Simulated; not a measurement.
**Question.** Predict a relaxed structure of Mn(tmeda)(tfac)2 (C16H24F6MnN2O4), charge 0, sextet, at PBE-D4/def2-SVP.

**Answer.** 
```xyz
53

Mn    0.160   -0.068    0.156
N     2.045    0.773    1.220
C     2.952    1.302    0.190
C     1.646    1.845    2.144
C     2.627   -0.378    1.935
C     2.556   -1.669    1.117
N     1.170   -2.051    0.791
C     0.442   -2.580    1.953
C     1.118   -3.010   -0.323
H     3.884    1.713    0.646
H     2.435    2.105   -0.369
H     3.211    0.517   -0.543
H     2.523    2.267    2.692
H     0.902    1.452    2.862
H     1.162    2.655    1.565
H     2.066   -0.503    2.883
H     3.689   -0.180    2.221
H     3.081   -2.485    1.672
H     3.096   -1.538    0.158
H     0.904   -3.525    2.328
H    -0.605   -2.780    1.658
H     0.412   -1.837    2.771
H     1.621   -3.972   -0.060
H     0.059   -3.212   -0.572
H     1.593   -2.566   -1.217
O    -0.449    1.798   -0.625
C    -0.783    1.968   -1.844
C    -1.864    2.985   -2.131
C    -0.235    1.223   -2.931
C     0.698    0.192   -2.764
C     1.254   -0.522   -4.009
F     2.585   -0.286   -4.121
F     0.671   -0.131   -5.164
F     1.090   -1.862   -3.898
O     1.190   -0.254   -1.672
H    -1.852    3.778   -1.361
H    -2.846    2.468   -2.074
H    -1.776    3.427   -3.142
H    -0.575    1.452   -3.949
O    -0.957    0.207    1.932
C    -2.207    0.473    1.931
C    -2.722    1.302    3.087
C    -3.110    0.067    0.911
C    -2.713   -0.657   -0.227
C    -3.751   -0.889   -1.343
F    -3.503   -0.038   -2.377
F    -5.025   -0.671   -0.942
F    -3.678   -2.143   -1.825
O    -1.553   -1.105   -0.501
H    -2.298    2.326    3.011
H    -2.356    0.876    4.043
H    -3.825    1.376    3.113
H    -4.163    0.362    0.995
```
The metal has 6 neighbours: N 2.32 Å, N 2.31 Å, O 2.11 Å, O 2.11 Å, O 2.12 Å, O 2.11 Å. This is one stationary point.

Single mean-field runs in def2-SVP are fitted with def2-universal-jkfit.

Cost: the PBE-D4/def2-SVP relaxation behind this (53 atoms in its input) took 94 s on one NVIDIA H100 GPU, with 4 threads of AMD EPYC 7R13. Command: `dft run in.yaml --threads 4 --pin off --events-out ev --progress --plain --max-ram 46080MiB --backend cuda --devices 0, --max-vram 37GiB`. The host and GPU were shared, so the time is rough. The program was a development build.
